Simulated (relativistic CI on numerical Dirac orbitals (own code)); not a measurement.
Calculated at this level of theory: Dirac-Coulomb-Breit CI, KLI orbitals optimised for each configuration, a model potential for QED, unscaled Slater integrals (own radial code, finite nucleus).

The strongest absorption lines from the ground level of an ion, among the configurations computed and to levels below about 12700 eV (vacuum wavelength in Å, gf): 1.2935 (0.31), 1.5121 (0.068), 1.7397 (1.6), 1.7899 (0.17), 2.2336 (0.6), 3.9736 (0.98), 12.699 (0.58), 29.272 (0.016).

Task: Which ion is it?
A. Og¹⁰⁰⁺
B. Ds⁹²⁺
C. Ds⁹⁰⁺
D. Ds⁹⁴⁺

Result: B. Ds⁹²⁺ has 18 electrons and the ground level 3s2 3p6 1S_0; the strongest line goes to 3s2 3p5 4d 1P°_1. The pattern of lines fixes the number of electrons, and along that sequence the line energies rise steadily with the charge (about as its square where n changes within one kind of shell, about linearly where n is kept but much faster in heavy ions where fine structure, which grows about as Z⁴, sets the gap, and irregularly where shells cross), which fixes Z. Configurations outside the model, such as inner-shell arrays, can give stronger lines. At this charge energies of transitions that change n are usually good to better than 1 %, and those within a shell (Δn = 0) to a few per cent.

LS names give the leading component of a level, which can be under half, so a name can repeat, a term be missing and a line seem to break the LS rules.

Cost: the calculation behind this took 1.4 s of wall time on one thread of Arm Neoverse V2. The host was shared with other jobs.
